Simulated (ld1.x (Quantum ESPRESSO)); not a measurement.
**How hard is this zirconium ultrasoft potential?**

zirconium (Zr), ultrasoft, made with ld1.x (Quantum ESPRESSO) 7.5 (PW91, fully relativistic). Core [Ar] 3d10 4s2, reference 4p6 4d2 5s2 5p0. Waves: 5s (bound): rcut 2.65, rcutus 3.30 bohr; 5s channel at 0.95 Ry: rcut 2.65, rcutus 3.30 bohr; 4p (bound): rcut 2.25, rcutus 2.70 bohr; 5p (bound, empty): rcut 2.25, rcutus 2.70 bohr; 4d (bound): rcut 2.45, rcutus 2.95 bohr; 4d channel at 0.25 Ry: rcut 2.45, rcutus 2.95 bohr. Local part: all-electron potential smoothed inside 3.10 bohr (lloc = -2). Core correction: none. Augmentation charge: PSQ, inside the norm-conserving radii.

Open shells are filled in proportion to 2j + 1 (rel_dist='average').

The pseudo-atom Hamiltonian at the reference potential is diagonalised in spherical Bessel functions j_l(qr) that vanish at 20 bohr, with q² up to the cutoff. All-electron valence levels (Ry): 5s -0.3296, 4p1/2 -2.4771, 5p1/2 -0.1156, 4p3/2 -2.3462, 5p3/2 -0.1085, 4d3/2 -0.2733, 4d5/2 -0.2638.

Problem. How do the lowest levels (Ry) of each channel move with the cutoff, and are there ghosts?

Solution.

```csv
cutoff (Ry),s #1,s #2,p1/2 #1,p1/2 #2,p3/2 #1,p3/2 #2,d3/2 #1,d5/2 #1,d5/2 #2,f #1,Σ f·Δε (mRy)
8,-0.3296,-0.0007,-2.4684,-0.0711,-2.3375,-0.0692,-0.2658,-0.2562,0.0504,0.1061,67.8
10,-0.3296,-0.0007,-2.4751,-0.0760,-2.3443,-0.0738,-0.2720,-0.2625,0.0498,0.1061,14.7
12,-0.3296,-0.0007,-2.4767,-0.0841,-2.3458,-0.0811,-0.2731,-0.2636,0.0495,0.1061,3.0
15,-0.3296,-0.0007,-2.4769,-0.1054,-2.3460,-0.0998,-0.2732,-0.2637,0.0495,0.1061,2.1
18,-0.3296,-0.0007,-2.4770,-0.1138,-2.3461,-0.1069,-0.2733,-0.2638,0.0495,0.1061,0.8
21,-0.3296,-0.0007,-2.4771,-0.1149,-2.3462,-0.1078,-0.2733,-0.2638,0.0495,0.1061,0.3
25,-0.3296,-0.0007,-2.4771,-0.1151,-2.3462,-0.1080,-0.2733,-0.2638,0.0495,0.1061,0.2
400,-0.3296,-0.0007,-2.4771,-0.1157,-2.3462,-0.1085,-0.2734,-0.2639,0.0495,0.1061,0.0
```

Result: no extra level below or beside the all-electron valence levels (s, p1/2, p3/2, d3/2, d5/2, f tested); 10 mRy is reached at 12 Ry and 1 mRy at 18 Ry.

The cutoffs count occupied waves only; the empty 5p level needs 18 Ry at the loose tolerance. Test run stopped at test 1 of 7 (negative rho).

The run behind this took 6.8 s (wall time) on one thread (processor not recorded).
